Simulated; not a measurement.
C3H7Te, charge +1, singlet, geometry from GFN2-xTB (a state made from the parent by changing its charge) (all electrons, no relativity); CASSCF(6,5)/STO-3G.

Input for the program:
Input:
```yaml
crystal:
  periodic: [false, false, false]
  atoms:
    - {symbol: C, position_ang: [-0.47618020, -2.33232963, 0.02262689]}
    - {symbol: C, position_ang: [0.42113448, -1.17536613, -0.23720122]}
    - {symbol: C, position_ang: [1.88573328, -1.43260953, -0.24220030]}
    - {symbol: Te, position_ang: [-0.30419728, 0.82326742, 0.08391351]}
    - {symbol: H, position_ang: [-0.28129101, -2.73367408, 1.02039779]}
    - {symbol: H, position_ang: [-0.26355892, -3.14832088, -0.67183092]}
    - {symbol: H, position_ang: [-1.53288612, -2.07511930, -0.04286478]}
    - {symbol: H, position_ang: [0.10440136, -0.63847287, -1.23801450]}
    - {symbol: H, position_ang: [2.20132683, -1.78797426, 0.74203674]}
    - {symbol: H, position_ang: [2.13350704, -2.23521019, -0.94059954]}
    - {symbol: H, position_ang: [2.47263422, -0.54930255, -0.49197975]}
basis:
  gaussian:
    orbitals: STO-3G
hamiltonian:
  xc: hf
total_charge: 1
magnetization: {spin_polarized: false}
correlation: {active_space: {window: {electrons: 6, orbitals: 5}}}
```

Output, abridged:

```
Functional definition: HF
596 factors; integrals over basis functions are off by at most 4.8e-5 eV
mean field evaluation 1: about -181312.0617 eV, gradient 1.5e1 eV
mean field evaluation 2: about -181312.1938 eV, gradient 1.5e1 eV
mean field evaluation 4: about -181313.1025 eV, gradient 2.0e0 eV
mean field evaluation 8: about -181313.1273 eV, gradient 1.6e-4 eV
mean field -181313.12660375 eV, -6663.1345042365 hartree, gradient 2.2e-6 eV, S^2 0.000000; 0 other end points of the search recorded, 0 dependent functions left out
reference -181313.12660375 eV, -6663.1345042365 hartree; 38, 38 occupied and 11, 11 virtual orbitals, 596 factors
state -181314.44208563 eV, -6663.1828473040 hartree
Total energy: -181314.44208563 eV, -6663.1828473040 hartree
```
